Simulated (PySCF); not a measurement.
Ground-state electric properties of a mixed set of molecules.

All values: CAM-B3LYP/def2-SVPD (PySCF) at PBE0-D3(BJ)/def2-SVP geometries, gas phase, one conformer each. Core orbitals are frozen in the response; Δα² is half the sum of the squared differences of the principal polarisabilities. Atoms past krypton carry effective core potentials. The calculation is non-relativistic apart from the core potentials, for selenium too.

**Question.** Rank by mean static polarisability, lowest first.
A. `c1cc(C=O)ccc1CF`
B. `COC(=O)C(C)C`
C. `[OH2]->[Be](<-[OH2])([Cl])[Cl]`
D. `[CH3][W]([CH3])(=[O])=[O]`
E. `Cc1cccc(C(=O)F)c1`
F. `C=CC(=[Se])OC`

**Answer.** C (8.70 Å³), B (10.16 Å³), D (10.43 Å³), F (12.71 Å³), E (14.28 Å³), A (14.55 Å³).

**Question.** Rank by HOMO–LUMO gap, lowest first.
A. `[CH3][Cu]<-[PH3]`
B. `Cc1cccc(C(=O)F)c1`
C. `C(C)(C)C(OC)=O`
D. `[OH2]->[Be](<-[OH2])([Cl])[Cl]`
E. `CCCCOC=O`
F. `[CH3][W]([CH3])(=[O])=[O]`

**Answer.** A (7.46 eV), B (7.95 eV), F (8.71 eV), D (9.28 eV), C (10.56 eV), E (11.01 eV).

**Question.** Rank by dipole moment, highest first.
A. `[CH3:1][c:2]1[cH:3][cH:4][cH:5][c:6]([C:7](=[O:8])[F:9])[cH:10]1` with C5–C6–C7–O8 179°
B. `[OH2]->[Be](<-[OH2])([Cl])[Cl]` (BeCl2(H2O)2)
C. Cu(PH3)Me (`[CH3][Cu]<-[PH3]`)
D. `[CH3:1][C:2](=[O:3])[c:4]1[cH:5][cH:6][cH:7][cH:8][c:9]1[F:10]` with C1–C2–C4–C5 178°
E. `[CH3:1][CH2:2][CH2:3][C:4]#[C:5][C:6](=[O:7])[O:8][CH3:9]` with C1–C2–C3–C4 62°, C5–C6–O8–C9 179°
F. `[CH3:1][O:2][C:3](=[O:4])[CH:5]([CH3:6])[CH3:7]` with C1–O2–C3–O4 -1°, O2–C3–C5–C6 171°

**Answer.** C (5.66 D), A (4.25 D), B (4.03 D), D (2.88 D), E (2.24 D), F (1.90 D).

All values together:

```
                        SMILES    formula  μ (D)  HOMO (eV)  LUMO (eV)  α (Å³)  Δα (Å³)  electrons  α per electron (Å³)  ΔSCF removal energy (eV)
                 CCCC#CC(=O)OC    C7H10O2   2.24      -9.22       0.09   13.97     8.34         68                0.205                         –
               CC(=O)c1ccccc1F     C8H7FO   2.88      -8.84      -0.78   14.15     8.92         72                0.196                      9.54
                 C=CC(=[Se])OC    C4H6OSe   2.15      -7.50      -1.29   12.71     6.53         72                0.177                      8.32
               O=Cc1ccc(CF)cc1     C8H7FO   2.43      -8.86      -0.93   14.55    10.27         72                0.202                         –
     [CH3][W]([CH3])(=[O])=[O]    C2H6O2W   4.02     -10.12      -1.42   10.43     1.28        108                0.097                     10.90
                  COC(=O)C(C)C    C5H10O2   1.90      -9.45       1.11   10.16     2.66         56                0.181                     10.29
[OH2]->[Be](<-[OH2])([Cl])[Cl]  BeCl2H4O2   4.03      -9.36      -0.08    8.70     1.51         58                0.150                         –
                      CCCCOC=O    C5H10O2   2.36      -9.84       1.17   10.37     3.94         56                0.185                     10.90
              [CH3][Cu]<-[PH3]     CH6CuP   5.66      -7.12       0.34   10.16     4.90         56                0.181                      7.91
             Cc1cccc(C(=O)F)c1     C8H7FO   4.25      -8.84      -0.89   14.28     8.89         72                0.198                      9.49
```

Conformers: `[CH3:1][CH2:2][CH2:3][C:4]#[C:5][C:6](=[O:7])[O:8][CH3:9]` with C1–C2–C3–C4 62°, C5–C6–O8–C9 179°; `[CH3:1][C:2](=[O:3])[c:4]1[cH:5][cH:6][cH:7][cH:8][c:9]1[F:10]` with C1–C2–C4–C5 178°; `[CH2:1]=[CH:2][C:3](=[Se:4])[O:5][CH3:6]` with C1–C2–C3–Se4 0°, C2–C3–O5–C6 180°; `[O:1]=[CH:2][c:3]1[cH:4][cH:5][c:6]([CH2:7][F:8])[cH:9][cH:10]1` with O1–C2–C3–C4 -179°, C5–C6–C7–F8 -1°; `[CH3:1][O:2][C:3](=[O:4])[CH:5]([CH3:6])[CH3:7]` with C1–O2–C3–O4 -1°, O2–C3–C5–C6 171°; `[OH2]->[Be](<-[OH2])([Cl])[Cl]`; `[CH3:1][CH2:2][CH2:3][CH2:4][O:5][CH:6]=[O:7]` with C1–C2–C3–C4 180°, C2–C3–C4–O5 180°, C3–C4–O5–C6 -179°, C4–O5–C6–O7 0°; `[CH3:1][c:2]1[cH:3][cH:4][cH:5][c:6]([C:7](=[O:8])[F:9])[cH:10]1` with C5–C6–C7–O8 179°.

A dash marks a removal energy that wasn't run or isn't settled.

**Question.** By how much does the ΔSCF value exceed −ε(HOMO) over the species that have both?

**Answer.** By 0.64 to 1.06 eV, 0.80 eV on average, over 7 species.

Cost: 10 timed runs behind this (TDDFT CAM-B3LYP/def2-SVPD; inputs of 9 to 19 atoms) needed 14 s to 9.8 min of wall time each (median 2.2 min), on one thread of Arm Neoverse V1 (where recorded). Some hosts were shared with other jobs, which can slow a run.
